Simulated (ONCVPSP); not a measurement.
## Plane-wave convergence, ONCV potential for Mo (Z = 42)

- Element: Mo (Z = 42)
- Generator: ONCVPSP 4.0.1
- Type: optimised norm-conserving Vanderbilt (ONCV)
- Functional: LDA (Perdew-Wang 92)
- Relativity: scalar-relativistic
- Frozen core: [Ar] 3d10
- Valence charge: 14
- Reference configuration: 4s2 4p6 4d5 5s1
- Partial waves: 4s+5s: rc 2.00 bohr, ncon 4, nbas 8, qcut 5.8 1/bohr, 2 projectors; 4p: rc 1.60 bohr, ncon 5, nbas 9, qcut 9.4 1/bohr, 3 projectors, debl 1.5 Ha; 4d: rc 1.90 bohr, ncon 4, nbas 9, qcut 8.1 1/bohr, 2 projectors, debl 1.5 Ha
- Local potential: polynomial inside 1.00 bohr (lpopt 5, dvloc0 0 Ha)
- Core correction: Teter function, fcfact 2.75, rcfact 1.7

Task: For each optimised wave give the share of its norm inside rc, the residual kinetic energy above qcut (Ha) and the cutoffs (Ha) for errors of 10, 1, 0.1 and 0.01 mHa per electron.

Result:

| wave | norm inside rc | residual KE | 10 mHa | 1 mHa | 0.1 mHa | 0.01 mHa |
| --- | --- | --- | --- | --- | --- | --- |
| 4s | 0.976 | 5.0e-06 | 4.4 | 10.5 | 13.6 | 16.5 |
| 5s | 0.083 | 1.2e-05 | 3.6 | 10.0 | 13.9 | 17.5 |
| 4p | 0.808 | 1.9e-06 | 21.4 | 30.0 | 36.0 | 40.6 |
| p projector 2 | 0.051 | 4.1e-07 | 7.7 | 24.2 | 32.2 | 37.9 |
| p projector 3 | 0.071 | 1.5e-06 | 15.2 | 28.4 | 35.3 | 40.5 |
| 4d | 0.555 | 9.1e-08 | 14.5 | 19.5 | 23.8 | 27.2 |
| d projector 2 | 0.097 | 2.1e-07 | 14.3 | 19.7 | 24.4 | 28.1 |

The occupied waves need 30 Ha and 36 Ha for 1 and 0.1 mHa. Note: no bound ghost flagged; GHOST(+) flagged for s at 52.8 eV.

The ONCVPSP run behind this took 4.8 s of wall time on one thread (processor not recorded).
